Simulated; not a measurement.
Reactions of `C[O][Ga]([CH3])[SH]`.

Computed with an electronic-structure code on PBE0-D4/def2-TZVP structures; ΔE is electronic, products minus reactants. CBS: MP2 limit from def2 TZ/QZ plus the TZ coupled-cluster correction, frozen cores. This one scheme is used for every species, atoms too. No spin–orbit coupling; open shells (•) take unrestricted orbitals. Spin–orbit coupling would lower the free atoms: a little for C, O, S; clearly for Ga. Bonds to Ga are less sure, by a few kJ/mol each and by 10 to 20 or more in all where they break to atoms, as the def2 sets lack core-valence functions. Scalar relativity is left out up to krypton. One conformer a species, not always the lowest.

**Question.** Order these by ΔE at CCSD(T)/CBS, lowest first. (Best estimate.)
A. `C[O][Ga]([CH3])[SH]` + H–F → `C[O][Ga]([CH3])[F]` + H₂S
B. `C[O][Ga]([CH3])[SH]` → `[CH3]`• + `C[O][Ga][SH]`•
C. `C[O][Ga]([CH3])[SH]` + CH₃OH → `C[O][Ga]([SH])[O]C` + CH₄
D. `C[O][Ga]([CH3])[SH]` → 2 C• + Ga• + 7 H• + O• + S•

**Answer.** C (-57.5 kJ/mol), A (+8.5 kJ/mol), B (+347.0 kJ/mol), D (+4239.8 kJ/mol).

Largest T1 diagnostic: 0.017, for `C[O][Ga][SH]`•.

Wall-clock times of runs on species here: PBE0-D4/def2-TZVP vibrational analysis (8 runs), 1.2 s to 3.4 min each. They ran on 2 to 4 threads of AMD EPYC 7R13 (where recorded), plus one NVIDIA H100 GPU for 2 of the runs. Some shared hosts and GPUs; development build.
